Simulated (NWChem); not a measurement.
Species: Al$_{2}$H$_{2}$Cl$_{4}$; SMILES of its parts [Cl][AlH][Cl].[AlH]([Cl])[Cl]

```xyz
8

Al     0.0000     1.2809     0.0000
Al     0.0000    -1.2809     0.0000
H      0.0000     0.0000     1.1660
Cl     1.8449     2.2531     0.0000
Cl    -1.8449     2.2531     0.0000
H      0.0000     0.0000    -1.1660
Cl     1.8449    -2.2531     0.0000
Cl    -1.8449    -2.2531     0.0000
```
Atoms are numbered in this order, from 1.

Program: NWChem. Pople sets run with spherical d functions. Geometry: optimised at PBE0/def2-SVP. Ions are spin-unrestricted doublets at the neutral geometry; other ion states weren't tried. Functional: LC-ωPBE (HJS hole) with 6-31G*; rows give the range parameter ω in 1/bohr.

Q: At which range parameter does −ε(HOMO) equal the ΔSCF ionisation energy (optimal tuning)?

A: about 0.38 per bohr, by linear interpolation in these runs:
```tsv
range parameter (1/bohr)	vertical ionisation energy, ΔSCF (eV)	−ε(HOMO) (eV)	ΔSCF minus −ε(HOMO) (eV)
0.25	11.56	11.29	0.27
0.30	11.85	11.71	0.14
0.40	12.33	12.36	-0.03
0.50	12.68	12.82	-0.14
0.80	13.20	13.52	-0.32
```
